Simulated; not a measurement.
# Four-centre ligand exchange

Start structure (GaH$_{5}$SO, closed shell), relaxed at PBE0-D4/def2-TZVP:

| atom | x (Å) | y (Å) | z (Å) |
| --- | --- | --- | --- |
| Ga1 | -0.7887 | 0.0826 | -0.5255 |
| S2 | 0.9289 | 1.5415 | -0.7159 |
| H3 | -0.8550 | -1.0555 | -1.5909 |
| H4 | -1.9859 | 0.6482 | 0.3129 |
| H5 | 1.0231 | -0.3136 | 1.1030 |
| O6 | 0.2617 | -0.9177 | 1.1042 |
| H7 | 1.5899 | 0.8331 | -1.6453 |
| H8 | -0.1742 | -0.8185 | 1.9573 |

The step: GaH₃S ([SH][GaH2]) + H₂O → GaH₃O ([OH][GaH2]) + H₂S (still joined by a long Ga–S bond); bonds formed: S2–H5; dative contacts that become bonds: Ga1–O6; bonds broken: H5–O6; bonds weakened to dative contacts: Ga1–S2. Computed with an electronic-structure code (basis: def2-TZVPP and def2-QZVPP); correlated methods freeze the cores. Filled d shells of the heavier atoms are correlated. The def2 sets are not built for correlating such inner shells, so the correlated values are less sure here. Extrapolation: Hartree–Fock as exp(−7.88 √X), correlation as X^−2.97. Energies below are by CCSD(T) at an estimated basis limit (MP2 extrapolated from triple and quadruple zeta, plus CCSD(T) − MP2 in triple zeta).

Q: What are the electronic barrier and the energy of the step, from the start structure to the end structure? (Judge from chemistry; the value comes from the calculation.)

A: Computed: Barrier 0.823 eV; step energy 0.606 eV (uphill); reverse barrier, their difference, 0.218 eV. Barrier and step energy count from the start structure, the reverse barrier from the end structure.

The saddle point: One imaginary mode of 538i cm⁻¹.
| pair | start (Å) | saddle (Å) | end (Å) |
| --- | --- | --- | --- |
| Ga1–O6 | 2.18 | 1.91 | 1.82 |
| S2–H5 | 2.60 | 1.48 | 1.35 |
| Ga1–S2 | 2.26 | 2.52 | 2.68 |
| H5–O6 | 0.97 | 1.48 | 2.55 |

Zero-point energy (harmonic, PBE0-D4): ZPE is 1.318 eV at the start and 1.185 eV at the saddle, so the barrier goes from 0.823 to 0.690 eV.

No T1 diagnostic of these runs exceeds 0.014.

Labels in which every atom is bracketed show which atoms are joined, not bond orders.

For scale, one of the runs: CCSD(T)/def2-TZVPP, 191 basis functions, launched by `dft run in.yaml --threads 4 --pin off --events-out ev --progress --plain --max-ram 9574MiB`. Time: 78 s of wall clock on 4 CPU threads of an Intel Xeon; the host was shared. Peak host memory: 2 GiB.
